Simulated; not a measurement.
Values are calculated unless marked as measured or tabulated.
Sg, configuration [Hg] 5f14 6p4 6d4 7s2 7p2 (not the ground configuration). Level of theory: scalar-relativistic Kohn-Sham, PBE, spin-unpolarised, spherical densities, point nucleus (a radial shooting solver on a logarithmic mesh with Libxc functionals).

Local quantities along the radius. ELF = 1/(1 + alpha^2) is the electron localisation function; alpha = (tau - tau_W)/tau_unif compares the Pauli kinetic energy density with that of the uniform gas; 4 pi r^2 rho is in e/bohr; r v_xc is r times the local exchange-correlation potential (hartree bohr); -r V(r) is the screened charge that the Kohn-Sham potential presents (atomic units). tau is taken from the large components.

r (bohr),ELF,alpha,4 pi r^2 rho,r v_xc,-r V(r)
0.0004731,1.000,0.01125,21.91,-0.1547,105.7
0.0006567,1.000,0.01359,31.85,-0.1722,105.5
0.0009044,1.000,0.01680,45.19,-0.1945,105.3
0.001256,1.000,0.02172,63.29,-0.2247,105.0
0.001743,0.999,0.02962,85.98,-0.2632,104.6
0.0024,0.998,0.04294,111.4,-0.3081,104.0
0.003332,0.995,0.06888,137.2,-0.3594,103.3
0.004625,0.985,0.1245,156.6,-0.4114,102.2
0.006421,0.938,0.2581,162.4,-0.4571,100.9
0.008842,0.748,0.5809,152.8,-0.4898,99.19
0.01227,0.413,1.191,139.1,-0.5126,96.90
0.01704,0.356,1.346,146.3,-0.5634,93.96
0.02347,0.601,0.8155,184.5,-0.7089,90.39
0.03257,0.753,0.5730,217.6,-0.8484,85.81
0.04522,0.573,0.8628,196.6,-0.8913,80.18
0.06227,0.349,1.365,172.8,-0.9085,73.62
0.08645,0.620,0.7830,208.1,-1.147,65.94
0.12,0.626,0.7737,193.6,-1.243,57.30
0.1666,0.333,1.415,142.8,-1.183,47.98
0.2294,0.665,0.7099,164.6,-1.488,38.86
0.3185,0.557,0.8917,110.7,-1.426,29.96
0.4421,0.337,1.402,62.36,-1.270,21.99
0.6088,0.648,0.7378,61.34,-1.505,15.27
0.8452,0.500,1.000,36.91,-1.401,9.777
1.173,0.426,1.160,17.69,-1.241,6.117
1.616,0.321,1.455,7.796,-1.062,3.814
2.243,0.303,1.515,3.674,-0.9558,2.339
3.114,0.432,1.146,1.867,-0.8972,1.460
4.322,0.341,1.391,0.7175,-0.7446,0.9131
5.952,0.168,2.223,0.1938,-0.5482,0.5824
8.263,0.034,5.324,0.02849,-0.3964,0.3998
11.47,0.001,27.35,0.001597,-0.1973,0.1974

On this mesh the ELF has minima near r = 0.014, 0.062, 0.17, 0.37, 1.9 bohr, which separate the shells, and maxima near 0.033 (0.75), 0.10 (0.70), 0.27 (0.70), 0.61 (0.65), 3.1 (0.43).

Cost: the calculation behind this needed 0.3 s (wall time) on one thread (processor not recorded).
